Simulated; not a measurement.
```yaml
crystal:
  periodic: [false, false, false]
  atoms:
    - {symbol: Au, position_ang: [5.222228, -1.930540, 0.643743]}
    - {symbol: Au, position_ang: [-2.414960, 0.892730, -0.259288]}
    - {symbol: Au, position_ang: [-4.834824, 1.760737, -1.232226]}
    - {symbol: Au, position_ang: [0.062027, -0.008110, 0.447640]}
    - {symbol: Au, position_ang: [2.624209, -0.956447, 0.675992]}
    - {symbol: H, position_ang: [-6.605800, 2.022433, -0.974469]}
    - {symbol: H, position_ang: [6.457534, -2.475671, -0.212123]}
    - {symbol: H, position_ang: [1.378213, -0.381333, 1.715915]}
    - {symbol: H, position_ang: [-3.358581, 1.136503, -1.737441]}
    - {symbol: H, position_ang: [1.439563, -0.636336, -0.549146]}
    - {symbol: H, position_ang: [3.919562, -1.554879, -0.431358]}
    - {symbol: H, position_ang: [-6.298628, 2.805580, -1.042696]}
    - {symbol: H, position_ang: [3.820594, -1.292154, 1.830672]}
    - {symbol: H, position_ang: [-1.411147, 0.617485, 1.124785]}
basis:
  gaussian: {orbitals: def2-SVP, nuclear_model: gaussian}
total_charge: 1
magnetization: {spin_polarized: true, initial_magnetization: 1}
hamiltonian: {xc: {name: SVWN5}}
outputs: {forces: true}
```

```sh
$ dft run in.yaml --threads 4 --pin off --events-out ev --progress --plain --max-ram 4787MiB
```

It prints (some lines left out):

```
Error: YAML parse error: error: line 23 column 1: unknown field `outputs`, expected one of crystal, accuracy, basis, kpoints, hamiltonian, magnetization, projection, total_charge, correlation, batch, efield, external_charges, scf, relax, neb, saddle, md, ramp, phonons, dielectric, real_time, elastic, magnetic_configurations, gw, evaluate, workflow, output, checkpoint, execution
  --> <input>:23:1
   |
21 | magnetization: {spin_polarized: true, initial_magnetization: 1}
22 | hamiltonian: {xc: {name: SVWN5}}
23 | outputs: {forces: true}
   | ^ unknown field `outputs`, expected one of crystal, accuracy, basis, kpoints, hamiltonian, magnetization, projection, total_charge, correlation, batch, efield, external_charges, scf, relax, neb, saddle, md, ramp, phonons, dielectric, real_time, elastic, magnetic_configurations, gw, evaluate, workflow, output, checkpoint, execution
```

Question: Something in this input is off. What?

Answer: The input holds a key that doesn't belong there. The program refused the input.

The run behind this (14 atoms in its input) lasted 0.05 s of wall time on 4 threads of Arm Neoverse V2. The host was shared, and the program was a development build.
